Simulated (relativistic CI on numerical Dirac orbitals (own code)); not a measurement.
**Line list: Electric-dipole lines, Lv108+**

Calculated at this level of theory: Dirac-Coulomb-Breit CI, KLI orbitals optimised for each configuration, model QED (radiative potential, 1s self-energy scaled to tabulated hydrogen-like ionisation energies up to Z = 110 and extrapolated), unscaled Slater integrals (own radial code, finite nucleus).

Configuration list (outside the closed core 1s2): 2s2 2p4, 2s 2p5, 2p6, 2s2 2p3 3s, 2s2 2p3 3p, 2s2 2p3 3d, 2p5 3s, 2s 2p4 3s, 2p5 3p, 2s2 2p3 4s, 2s2 2p3 4p, 2s2 2p2 3s2, 2p5 3d, 2s 2p4 3p, 2s2 2p3 4d, 2s2 2p3 4f, 2s2 2p2 3s 3p, 2s 2p4 3d, 2s2 2p3 5s, 2s2 2p2 3s 3d, 2s2 2p3 5p, 2s2 2p2 3p2, 2s2 2p3 5d, 2s2 2p3 5f, 2s2 2p3 5g, 2s2 2p2 3p 3d, 2s2 2p2 3d2, 2s 2p3 3s2, 2s 2p4 4s, 2s 2p3 3s 3p, 2s 2p4 4p, 2s 2p4 4d, 2s 2p4 4f, 2s 2p3 3s 3d, 2s 2p3 3p2, 2s 2p3 3p 3d. Levels of other configurations are missing.

```tsv
λ vac (Å)	Lower	Upper	A (s⁻¹)	gf	Branching (%)
0.3280	2s2 2p4 3P_2 [1]	2s2 2p3 3d 3D°_2 [123]	1.34e+16	1.08e+00	93.8
0.3280	2s2 2p4 3P_2 [1]	2s2 2p3 3d 3F°_3 [122]	1.28e+16	1.45e+00	95.1
0.4955	2s2 2p3 3s 3P°_2 [7]	2s2 2p2 3s 3d 3D_3 [195]	9.49e+15	2.45e+00	n/a
0.4956	2s2 2p3 3p 3D_2 [9]	2s2 2p2 3p 3d 3F°_3 [198]	9.47e+15	2.44e+00	n/a
0.4959	2s2 2p4 1D_2 [4]	2s2 2p3 3d 3F°_3 [157]	5.68e+15	1.47e+00	99.7
0.4963	2s 2p5 3P°_2 [5]	2s 2p4 3d 3D_3 [167]	6.56e+15	1.70e+00	68.6
0.4974	2s2 2p4 3P_1 [3]	2s2 2p3 3d 3S°_1 [149]	1.01e+16	1.12e+00	77.4
0.4975	2s2 2p4 1D_2 [4]	2s2 2p3 3d 1D°_2 [150]	1.20e+16	2.23e+00	93.2
0.4975	2s2 2p4 3P_1 [3]	2s2 2p3 3d 3D°_2 [147]	1.15e+16	2.14e+00	91.3
0.4976	2s2 2p4 1D_2 [4]	2s2 2p3 3d 1F°_3 [148]	1.22e+16	3.17e+00	99.9
0.4984	2s2 2p4 3P_2 [1]	2s2 2p3 3d 3D°_3 [21]	1.50e+16	3.90e+00	100.0
0.4989	2s2 2p4 3P_2 [1]	2s2 2p3 3d 3D°_2 [20]	6.63e+15	1.24e+00	99.8
0.4989	2s 2p5 1P°_1 [6]	2s 2p4 3d 1D_2 [170]	1.39e+16	2.59e+00	78.0
0.4996	2s 2p5 3P°_2 [5]	2s 2p4 3d 3P_2 [164]	1.21e+16	2.26e+00	87.8
0.5000	2s 2p5 3P°_2 [5]	2s 2p4 3d 3D_3 [162]	8.95e+15	2.35e+00	92.4
0.5004	2s2 2p4 1S_0 [2]	2s2 2p3 3d 1P°_1 [22]	9.30e+15	1.05e+00	91.1
1.3888	2s2 2p3 3p 3D_3 [11]	2s2 2p3 4d 3F°_4 [39]	9.62e+14	2.50e+00	98.3
1.4156	2s2 2p3 3d 3D°_2 [15]	2s2 2p3 4f 3F_3 [43]	1.59e+15	3.34e+00	74.2
1.4167	2s2 2p3 3d 3F°_3 [16]	2s2 2p3 4f 3G_4 [44]	1.97e+15	5.33e+00	91.7
1.5159	2s2 2p3 3d 3F°_4 [19]	2s2 2p3 4f 3G_5 [48]	1.95e+15	7.40e+00	99.3
1.5198	2s2 2p3 3d 3D°_2 [20]	2s2 2p3 4f 3F_3 [49]	1.58e+15	3.84e+00	77.8
1.5242	2s2 2p3 3d 3D°_3 [21]	2s2 2p3 4f 3F_4 [47]	1.73e+15	5.43e+00	83.2
2.9781	2s2 2p3 3s 3P°_2 [7]	2s2 2p3 3p 3D_3 [11]	2.32e+14	2.16e+00	92.9
3.2338	2s2 2p3 4d 3F°_4 [39]	2s2 2p3 5f 3G_5 [96]	3.64e+14	6.28e+00	35.4
3.2618	2s2 2p3 4f 3F_3 [43]	2s2 2p3 5g 3G°_4 [98]	5.36e+14	7.69e+00	83.5
3.2637	2s2 2p3 4f 3G_4 [44]	2s2 2p3 5g 3H°_5 [99]	5.99e+14	1.05e+01	93.3
3.3498	2s2 2p3 4f 3F_4 [47]	2s2 2p3 5g 3G°_5 [103]	5.60e+14	1.04e+01	90.3
3.3500	2s2 2p3 4f 3G_5 [48]	2s2 2p3 5g 3H°_6 [104]	5.99e+14	1.31e+01	96.7
3.3508	2s2 2p3 4f 3F_3 [49]	2s2 2p3 5g 3G°_4 [105]	5.34e+14	8.08e+00	86.2
3.3557	2s2 2p3 4f 1D_2 [50]	2s2 2p3 5g 1F°_3 [106]	5.34e+14	6.31e+00	86.3
```

Terms are leading LS components. Brackets give the number of a level in order of energy, since labels repeat. The list gives strong lines, with weight on those to low levels, without lines whose two gauges differ by over a factor of 2.5, among the lowest 337 of 1883 levels, so that lines to higher ones, which can be the strongest, are missing. Levels whose partners in the same complex of configurations lie outside the list can be far off, and so can their lines. Rates are taken at the computed energies, electric ones in the length gauge.

At this charge energies of transitions that change n are usually good to better than 1 %, and those within a shell (Δn = 0) to a few per cent.

LS names give the leading component of a level, which can be under half, so a name can repeat, a term be missing and a line seem to break the LS rules.

The calculation behind this needed 4.4 s of wall time on one thread (processor not recorded).
